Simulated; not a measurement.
Values are calculated unless marked as measured or tabulated.
Coulomb parameter of the 6d shell of neutral hassium in the model configuration [Rn] 5f14 6d7 7s1, as a second difference U = [E(n + 0.5) + E(n - 0.5) - 2 E(n)] / (0.5)^2 with all orbitals relaxed. "Bare": the charge of the atom changes with n. "Screened": the 7s shell takes up the change at fixed total charge, which measures U(6d,6d) + U(7s,7s) - 2 U(6d,7s). Code: a radial shooting solver on a logarithmic mesh with Libxc functionals. Model: Dirac Kohn-Sham, PBE, spin-unpolarised, spherical densities, point nucleus; open shells are shared between the two j in proportion to 2j + 1.

case                   configuration  E - E(n) (eV)
start              [Rn] 5f14 6d7 7s1          0.000
bare +0.5        [Rn] 5f14 6d7.5 7s1         -1.340
bare -0.5        [Rn] 5f14 6d6.5 7s1          3.256
screened +0.5  [Rn] 5f14 6d7.5 7s0.5          1.482
screened -0.5  [Rn] 5f14 6d6.5 7s1.5         -1.412

U(bare) = 7.664 eV, U(screened by 7s) = 0.280 eV. The step up makes a negative ion, whose loosely bound charge lowers the bare value.

Timing: 5 timed runs behind this took 0.17 to 0.34 s of wall time each (median 0.18 s), on one thread (processor not recorded).
